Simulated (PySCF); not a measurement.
**Correlation energy of Po⁺ (polonium, charge +1)**

[Xe] 4f14 5d10 6s2 6p3, high-spin 4S determinant. All numbers are calculated (PySCF 2.14, a scalar-relativistic core potential, in aug-cc-pVDZ-PP with ECP60MDF). Frozen: 5s2 5p6 5d10; 5 electrons correlated.

```json
{"level": "CCSD", "correlation energy (mhartree)": "-47.54"}
{"level": "(T)", "correlation energy (mhartree)": "-0.44"}
{"level": "CCSD(T)", "correlation energy (mhartree)": "-47.98"}
{"level": "CCSDT", "correlation energy (mhartree)": "-48.09"}
```

Diagnostics: T1 = 0.0040, D1 = 0.0073, largest double amplitude 0.036.

Spin-orbit coupling is strong in this species (close to jj coupling), so the high-spin LS determinant is a model state, not a physical level.

Cost of the coupled-cluster step: about 0.3 core-seconds, for 5 correlated electrons.

Iterations:

```
CC2 = 0
CCSD nocc = (np.int64(4), np.int64(1)), nmo = (23, 23)
frozen orbitals [[0, 1, 2, 3, 4, 5, 6, 7, 8], [0, 1, 2, 3, 4, 5, 6, 7, 8]]
max_cycle = 100
direct = 0
conv_tol = 1e-08
conv_tol_normt = 1e-06
diis_space = 8
diis_start_cycle = 0
Init t2, MP2 energy = -0.0379235267735677
Init E_corr(UCCSD) = -0.0379235267923459
cycle = 1  E_corr(UCCSD) = -0.0454396851207168  dE = -0.00751615833  norm(t1,t2) = 0.0318337
cycle = 2  E_corr(UCCSD) = -0.0470291208040703  dE = -0.00158943568  norm(t1,t2) = 0.00818501
cycle = 3  E_corr(UCCSD) = -0.0475514573152745  dE = -0.000522336511  norm(t1,t2) = 0.00250497
cycle = 4  E_corr(UCCSD) = -0.0475416855048635  dE = 9.77181041e-06  norm(t1,t2) = 0.000297987
cycle = 5  E_corr(UCCSD) = -0.0475422972211024  dE = -6.11716239e-07  norm(t1,t2) = 3.11001e-05
cycle = 6  E_corr(UCCSD) = -0.047542110586775  dE = 1.86634327e-07  norm(t1,t2) = 3.8583e-06
cycle = 7  E_corr(UCCSD) = -0.047542180818687  dE = -7.0231912e-08  norm(t1,t2) = 8.19725e-07
cycle = 8  E_corr(UCCSD) = -0.0475421569855035  dE = 2.38331835e-08  norm(t1,t2) = 1.26726e-07
cycle = 9  E_corr(UCCSD) = -0.0475421589191683  dE = -1.93366481e-09  norm(t1,t2) = 2.3109e-08
UCCSD converged
E(UCCSD) = -236.501714965847  E_corr = -0.04754215891916827
UCCSD(T) correction = -0.000442242456866851
```

Spin-orbit coupling is strong in this species, so the high-spin LS determinant is a model state.
